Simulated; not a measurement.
An input meant for cis-Zr(THF)2Cl4 (C₈H₁₆Cl₄O₂Zr) (charge 0, singlet).

```yaml
crystal:
  periodic: [false, false, false]
  atoms:
    - {symbol: C, position_ang: [-0.991559, -1.067026, 1.374140]}
    - {symbol: C, position_ang: [-0.660308, -0.596282, 2.865978]}
    - {symbol: C, position_ang: [-2.269293, 0.177076, 3.014085]}
    - {symbol: C, position_ang: [-2.162007, 0.982239, 1.676573]}
    - {symbol: C, position_ang: [1.644010, 1.015538, -0.475407]}
    - {symbol: C, position_ang: [2.938132, 0.144633, -0.918179]}
    - {symbol: C, position_ang: [2.711864, -0.273476, -2.355713]}
    - {symbol: C, position_ang: [1.454050, -0.915126, -2.293539]}
    - {symbol: Cl, position_ang: [-1.328245, 0.328167, -3.893321]}
    - {symbol: Cl, position_ang: [-3.993264, 0.666220, -1.249645]}
    - {symbol: Cl, position_ang: [-1.056635, 2.628477, -1.046849]}
    - {symbol: Cl, position_ang: [-1.453637, -2.180718, -1.516271]}
    - {symbol: O, position_ang: [-1.308980, 0.109553, 0.517137]}
    - {symbol: O, position_ang: [0.737042, 0.171526, -1.509159]}
    - {symbol: Zr, position_ang: [-1.681562, 0.501406, -1.749325]}
    - {symbol: H, position_ang: [0.267687, -1.246824, 1.064996]}
    - {symbol: H, position_ang: [-1.241952, -2.008695, 1.142410]}
    - {symbol: H, position_ang: [-0.798460, -1.559570, 3.504895]}
    - {symbol: H, position_ang: [0.173619, -0.056388, 3.210584]}
    - {symbol: H, position_ang: [-2.914635, -0.656374, 3.125082]}
    - {symbol: H, position_ang: [-2.058412, 0.939697, 3.846115]}
    - {symbol: H, position_ang: [-3.109459, 1.257374, 1.317095]}
    - {symbol: H, position_ang: [-1.590741, 1.929517, 1.750489]}
    - {symbol: H, position_ang: [1.116117, 0.733347, 0.394015]}
    - {symbol: H, position_ang: [1.731563, 1.993529, -1.144836]}
    - {symbol: H, position_ang: [3.892216, 1.166764, -0.627130]}
    - {symbol: H, position_ang: [3.329087, -0.544689, -0.148604]}
    - {symbol: H, position_ang: [3.032577, 0.500570, -3.001369]}
    - {symbol: H, position_ang: [3.508817, -1.217930, -2.277650]}
    - {symbol: H, position_ang: [0.824810, -0.609410, -3.356927]}
    - {symbol: H, position_ang: [1.502360, -1.842515, -1.799392]}
basis:
  gaussian: {orbitals: def2-SVPD, fitting: {mean_field: def2-universal-jkfit}}
hamiltonian: {xc: {name: PBE}, dispersion: d3bjatm}
scf: {omitted_lower_state_checks: [starts]}
relax: {f_tol: 0.0001, max_steps: 1}
output: {forces: true}
```

```sh
$ dft run in.yaml --threads 2 --pin off --events-out ev --progress --plain --max-ram 22528MiB --backend cuda --devices 0, --max-vram 18GiB
```

Output, abridged:

```
Functional definition: PBE
1809 factors; integrals over basis functions are off by at most 3.4e-1 eV
mean field evaluation 1: about -63944.0223 eV, gradient 8.9e1 eV
mean field evaluation 2: about -63816.4656 eV, gradient 2.4e2 eV
mean field evaluation 4: about -63963.2465 eV, gradient 1.8e1 eV
mean field evaluation 8: about -63963.9052 eV, gradient 5.3e-1 eV
mean field evaluation 16: about -63963.9056 eV, gradient 1.8e-3 eV
mean field -63963.90562881 eV, -2350.6301755663 hartree, gradient 5.2e-5 eV, S^2 0.000000; 0 other end points of the search recorded, 0 dependent functions left out
reference -63963.90570967 eV, -2350.6301785378 hartree; 80, 80 occupied and 396, 396 virtual orbitals, 1809 factors
relax step   1: F+E_penalty+E_count = -63965.10618829 eV  Δ(F+E_penalty+E_count) = +0.000e0 eV  max|allowed force component| = 9.216e0 eV/Å  Δτ_max = 0.0000 Å  (34 SCF iters, accepted)
Error: geometry relaxation did not converge after 1 steps: max|allowed force component| = 9.22e0 eV/Å (threshold 1.0e-4). Raise `relax.max_steps` over both its present limit and 1, loosen `relax.f_tol`, or start from a geometry closer to equilibrium. Where this run's directory can be resumed (`checkpoint.write`), a resume goes on for up to `relax.max_steps` more
```

Task: What is wrong with this run?

Result: The relaxation is allowed too few steps for its threshold. The SCF steps converged, but the relaxation ran out of steps.

Time and hardware: the run behind this (31 atoms in its input) lasted 8.6 s of wall time on one NVIDIA H100 GPU, with 2 threads of AMD EPYC 7R13. The host and GPU were shared, and the program was a development build.
